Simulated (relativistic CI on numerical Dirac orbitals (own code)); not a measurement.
# Electric-dipole transitions in No93+

Method of calculation: Dirac-Coulomb-Breit CI, KLI orbitals optimised for each configuration, a model potential for QED, unscaled Slater integrals (own radial code, finite nucleus).

Configuration list (outside the closed core 1s2): 2s²2p⁵, 2s2p⁶, 2s²2p⁴3s, 2s²2p⁴3p, 2s²2p⁴3d, 2p⁶3s, 2p⁶3p, 2s2p⁵3s, 2p⁶3d, 2s2p⁵3p, 2s²2p⁴4s, 2s2p⁵3d, 2s²2p⁴4p, 2s²2p⁴4d, 2s²2p⁴4f, 2s²2p³3s². Levels of other configurations are missing.

```csv
λ vac (nm),Lower,Upper,A (s⁻¹),log gf,S velocity/length
0.04970,2s²2p⁵ ²P°1/2 [2],2s²2p⁴3d ²D3/2 [177],6.17e+15,-0.04,0.99
0.04992,2s²2p⁵ ²P°3/2 [1],2s²2p⁴3d ²D3/2 [89],8.06e+15,0.08,0.99
0.04993,2s²2p⁵ ²P°3/2 [1],2s²2p⁴3d ²F5/2 [88],6.14e+15,0.14,0.99
0.04994,2s²2p⁵ ²P°3/2 [1],2s²2p⁴3d ²P1/2 [87],7.75e+15,-0.24,0.98
0.04999,2s²2p⁵ ²P°3/2 [1],2s²2p⁴3d ⁴F5/2 [86],2.16e+15,-0.31,0.99
0.05063,2s²2p⁵ ²P°3/2 [1],2s²2p⁴4d ²D5/2 [61],2.19e+15,-0.30,0.99
0.05303,2s²2p⁵ ²P°3/2 [1],2s2p⁵3p ²D5/2 [40],1.98e+15,-0.30,0.99
0.06652,2s²2p⁵ ²P°3/2 [1],2s²2p⁴3d ²D5/2 [25],3.54e+15,0.15,1.00
0.06652,2s²2p⁵ ²P°1/2 [2],2s²2p⁴3d ²P1/2 [97],1.12e+16,0.17,0.99
0.06654,2s²2p⁵ ²P°1/2 [2],2s²2p⁴3d ²D3/2 [96],1.08e+16,0.46,0.99
0.06657,2s2p⁶ ²S1/2 [3],2s2p⁵3d ²P°3/2 [119],7.82e+15,0.32,0.99
0.06675,2s²2p⁵ ²P°3/2 [1],2s²2p⁴3d ²P3/2 [24],7.64e+15,0.31,0.99
0.06675,2s²2p⁵ ²P°3/2 [1],2s²2p⁴3d ²D5/2 [23],6.85e+15,0.44,0.99
0.06693,2s2p⁶ ²S1/2 [3],2s2p⁵3d ²P°1/2 [116],1.09e+16,0.17,0.99
0.06706,2s2p⁶ ²S1/2 [3],2s2p⁵3d ²D°3/2 [115],3.37e+15,-0.04,0.99
0.07846,2s²2p⁵ ²P°3/2 [1],2s²2p⁴3s ²P3/2 [5],1.27e+15,-0.33,0.99
0.14966,2s²2p⁴3p ²D°5/2 [7],2s²2p⁴4d ²F7/2 [52],3.55e+14,-0.02,0.97
0.16468,2s²2p⁴3s ⁴P5/2 [4],2s2p⁵3s ²P°3/2 [37],4.24e+14,-0.16,0.99
0.16514,2s²2p⁴3p ⁴D°7/2 [10],2s2p⁵3p ²D5/2 [102],4.28e+14,0.02,0.97
0.16676,2s²2p⁵ ²P°3/2 [1],2s2p⁶ ²S1/2 [3],6.15e+14,-0.29,1.00
0.16856,2s²2p⁴3s ⁴P5/2 [4],2s2p⁵3s ⁴P°5/2 [34],2.95e+14,-0.12,1.02
0.18908,2s²2p⁴3p ⁴D°7/2 [10],2s²2p⁴4d ⁴F9/2 [58],5.38e+14,0.46,0.99
0.18910,2s²2p⁴3p ²D°5/2 [11],2s²2p⁴4d ²F7/2 [59],4.16e+14,0.25,0.99
0.18950,2s²2p⁴3p ²P°3/2 [14],2s²2p⁴4d ²D5/2 [72],4.75e+14,0.19,0.99
0.19388,2s²2p⁴3d ²G7/2 [85],2s²2p⁴4f ²H°9/2 [163],1.09e+15,0.79,1.00
0.19429,2s²2p⁴3d ²F7/2 [15],2s²2p⁴4f ²G°9/2 [63],1.08e+15,0.79,1.00
0.19434,2s²2p⁴3d ⁴D5/2 [16],2s²2p⁴4f ²F°5/2 [65],4.42e+14,0.18,0.99
0.19435,2s²2p⁴3d ²D3/2 [19],2s²2p⁴4f ²F°5/2 [80],1.03e+15,0.55,1.00
0.19435,2s²2p⁴3d ⁴D3/2 [17],2s²2p⁴4f ²F°5/2 [65],5.96e+14,0.31,1.00
0.19437,2s²2p⁴3d ⁴D5/2 [16],2s²2p⁴4f ²G°7/2 [64],8.18e+14,0.57,1.00
0.20384,2s²2p⁴3d ⁴D7/2 [90],2s²2p⁴4f ⁴F°9/2 [168],1.02e+15,0.80,1.00
0.20396,2s²2p⁴3d ²G9/2 [91],2s²2p⁴4f ²H°11/2 [171],1.09e+15,0.91,1.00
0.20421,2s²2p⁴3d ⁴F9/2 [20],2s²2p⁴4f ⁴G°11/2 [73],1.09e+15,0.91,1.00
0.20422,2s²2p⁴3d ²F7/2 [21],2s²2p⁴4f ²G°9/2 [74],9.48e+14,0.77,1.00
0.20482,2s²2p⁴3d ²D5/2 [25],2s²2p⁴4f ²F°7/2 [81],1.07e+15,0.73,1.00
0.20485,2s²2p⁴3d ²P1/2 [22],2s²2p⁴4f ²D°3/2 [76],6.71e+14,0.23,1.00
0.20600,2s²2p⁴3d ²D5/2 [23],2s²2p⁴4f ²F°7/2 [77],7.29e+14,0.57,1.00
0.20609,2s²2p⁴3d ²P3/2 [24],2s²2p⁴4f ²D°5/2 [75],6.17e+14,0.37,1.00
0.22812,2s²2p⁴3p ⁴D°7/2 [10],2s²2p⁴4s ⁴P5/2 [38],2.04e+14,-0.02,1.01
0.56570,2s²2p⁴3s ²P3/2 [5],2s²2p⁴3p ²P°3/2 [13],3.65e+13,-0.15,0.97
0.57817,2s²2p⁴3s ²S1/2 [6],2s²2p⁴3p ²P°3/2 [14],4.23e+13,-0.07,1.01
0.58223,2s²2p⁴3s ⁴P5/2 [4],2s²2p⁴3p ²D°5/2 [11],2.49e+13,-0.12,1.00
0.58256,2s²2p⁴3s ⁴P5/2 [4],2s²2p⁴3p ⁴D°7/2 [10],4.72e+13,0.28,1.03
0.58702,2s²2p⁴3p ²D°5/2 [7],2s²2p⁴3d ²F7/2 [15],3.32e+13,0.14,1.05
1.4203,2s²2p⁴4s ⁴P5/2 [38],2s²2p⁴4p ⁴D°7/2 [48],1.09e+13,0.42,1.02
```

Terms are leading LS components. Brackets give the number of a level in order of energy, since labels repeat. The list gives strong lines, with weight on those to low levels, among the lowest 184 of 205 levels, so that lines to higher ones, which can be the strongest, are missing. Levels whose partners in the same complex of configurations lie outside the list can be far off, and so can their lines. Rates are taken at the computed energies, electric ones in the length gauge. A velocity-to-length ratio far from 1 marks an uncertain rate.

At this charge energies of transitions that change n are usually good to better than 1 %, and those within a shell (Δn = 0) to a few per cent.

LS names give the leading component of a level, which can be under half, so a name can repeat, a term be missing and a line seem to break the LS rules.

The calculation behind this took 1 s (wall time) on one thread (processor not recorded).
